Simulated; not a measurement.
The numbers below are computed, except where a source is named.
All-electron atom: Ca4+ in [He] 2s2 2p5 3s2 3p4 4p1 (not the ground configuration).

Level of theory: non-relativistic Kohn-Sham, OLYP, spin-polarised, spherical densities, point nucleus; open shells are filled with parallel spins first (a radial shooting solver on a logarithmic mesh with Libxc functionals).

Energy parts (eV):
part                      energy
total                 -17921.435
kinetic                17907.186
electron-nucleus      -41189.921
Hartree                 6254.763
exchange-correlation    -893.463

Orbitals (lengths in bohr, moments of r in powers of bohr; r(max) is where P^2 peaks):
| orbital | occ. | eigenvalue (eV) | r(max) |
|---|---|---|---|
| 1s up | 1 | -4052.788 | 0.05082 |
| 1s down | 1 | -4049.123 | 0.05080 |
| 2s up | 1 | -512.9241 | 0.2981 |
| 2s down | 1 | -507.1074 | 0.2988 |
| 2p up | 3 | -441.2361 | 0.2427 |
| 2p down | 2 | -433.7733 | 0.2440 |
| 3s up | 1 | -112.7993 | 0.9298 |
| 3s down | 1 | -108.3089 | 0.9372 |
| 3p up | 3 | -92.5767 | 0.9426 |
| 3p down | 1 | -88.1442 | 0.9541 |
| 3d up | 0 | -61.2333 | 0.8944 |
| 3d down | 0 | -57.4214 | 0.9134 |
| 4s up | 0 | -39.2329 | 2.335 |
| 4s down | 0 | -38.4783 | 2.316 |
| 4p up | 1 | -33.5212 | 2.504 |

The highest occupied level is 4p up at -33.521 eV. The configuration is held as typed, so some empty levels lie below it. The density falls to 0.001 e/bohr^3 at r = 3.74 bohr. The electron density at the nucleus is 5353 e/bohr^3. Spin moment in Bohr magnetons: 4.

The run behind this needed 0.11 s of wall time on one thread (processor not recorded).
